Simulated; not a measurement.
All-electron atom: Pm+ in [Kr] 4d10 4f5 5s1 5p6 6s1 5f1 (not the ground configuration).

All-electron calculation, Dirac Kohn-Sham, LDA (Slater exchange, Perdew-Wang correlation), spin-unpolarised, spherical densities, point nucleus; open shells fill j = l - 1/2 first. Program: a radial shooting solver on a logarithmic mesh with Libxc functionals.

Energy parts (hartree):
total: -10018.0442
kinetic: 10831.0866
electron-nucleus: -24487.9281
Hartree: 3860.8102
exchange-correlation: -222.0130

Orbitals (lengths in bohr, moments of r in powers of bohr; r(90%) holds 90 % of the orbital's charge):
orbital  occ.  eigenvalue (hartree)  r(90%)  small-component weight
1s1/2       2             -1651.978  0.0419                5.12e-02
2s1/2       2             -268.9729   0.153                1.12e-02
2p1/2       2             -254.8402   0.136                1.13e-02
2p3/2       4             -234.2755   0.144                1.05e-02
3s1/2       2             -59.05543   0.383                3.50e-03
3p1/2       2             -52.98503   0.376                3.44e-03
3p3/2       4             -48.85157   0.393                3.23e-03
3d3/2       4             -38.26619   0.366                3.12e-03
3d5/2       6             -37.36935   0.371                3.06e-03
4s1/2       2             -12.16793   0.854                1.10e-03
4p1/2       2              -9.85982   0.887                1.03e-03
4p3/2       4              -8.95337   0.928                9.54e-04
4d3/2       4              -5.15149    1.03                7.97e-04
4d5/2       6              -4.99055    1.04                7.78e-04
5s1/2       1              -2.07544    2.04                2.41e-04
5p1/2       2              -1.43930    2.31                1.94e-04
5p3/2       4              -1.30833    2.43                1.76e-04
4f5/2       5              -0.63999    1.70                4.21e-04
4f7/2       0              -0.62188    1.72                4.14e-04
5d3/2       0              -0.48862    3.64                8.58e-05
5d5/2       0              -0.47663    3.70                8.29e-05
6s1/2       1              -0.44636    5.06                4.47e-05
6p1/2       0              -0.31161    6.11                3.18e-05
6p3/2       0              -0.29394    6.38                2.94e-05
7s1/2       0              -0.16250    10.6                1.26e-05
5f5/2       1              -0.09436    11.4                8.08e-06
5f7/2       0              -0.09421    11.4                8.14e-06
6f5/2       0              -0.04356    21.0                4.93e-06
6f7/2       0              -0.04346    21.1                4.96e-06

The highest occupied level is 5f5/2 at -2.568 eV. The configuration is held as typed, so some empty levels lie below it. Summed over all electrons, <r^2> = 117.9 bohr^2, which gives a Langevin (diamagnetic) susceptibility term of -93.4 x 10^-6 cm^3/mol. The density falls to 0.001 e/bohr^3 at r = 4.71 bohr.

Run time: the calculation behind this took 0.21 s on one thread (processor not recorded).
